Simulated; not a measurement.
The same group exchange along the group B, Al, Ga, In.

Computed with an electronic-structure code on PBE0-D4/def2-TZVP structures; ΔE is electronic, products minus reactants. CCSD(T)/CBS adds triple-zeta CCSD(T) − MP2 to the extrapolated MP2 energy (def2 sets, frozen cores). This one scheme is used for every species. Functionals use def2-TZVPP. B3LYP here is the variant with VWN-RPA as its local correlation; programs differ in this. def2 core potentials past Kr. For Ga, In outer-core shells are correlated without core-valence functions, which leaves a few kJ/mol of doubt a bond. Scalar relativity is left out up to krypton. One conformer a species, not always the lowest.

| reaction | r2SCAN-D4 (kJ/mol) | B3LYP-D4 (kJ/mol) |
| --- | --- | --- |
| `COB(O)S` + `OCCCO` → `COB(O)O` + `OCCCS` | -94 | -96 |
| `C[O][Al]([OH])[SH]` + `OCCCO` → `C[O][Al]([OH])[OH]` + `OCCCS` | -57 | -60 |
| `C[O][Ga]([OH])[SH]` + `OCCCO` → `C[O][Ga]([OH])[OH]` + `OCCCS` | 5 | 5 |
| `C[O][In]([OH])[SH]` + `OCCCO` → `C[O][In]([OH])[OH]` + `OCCCS` | 37 | 36 |

Question: Give the CCSD(T)/CBS values in the same order. (An estimate is asked.)

Answer: Computed: -100, -64, -2, 29 kJ/mol.

Largest T1 diagnostic: 0.017, for `C[O][In]([OH])[OH]`.

Wall-clock times of runs on species here (10 to 13 atoms): PBE0-D4/def2-TZVPP single point (10 runs), 1.5 to 6 s each on 2 to 4 threads; PBE0-D4/def2-TZVP vibrational analysis (4 runs), 72 s to 2.9 min each on 4 threads. They ran on various AMD EPYC and Arm Neoverse processors. The hosts were shared, so the times are rough. The program was a development build.
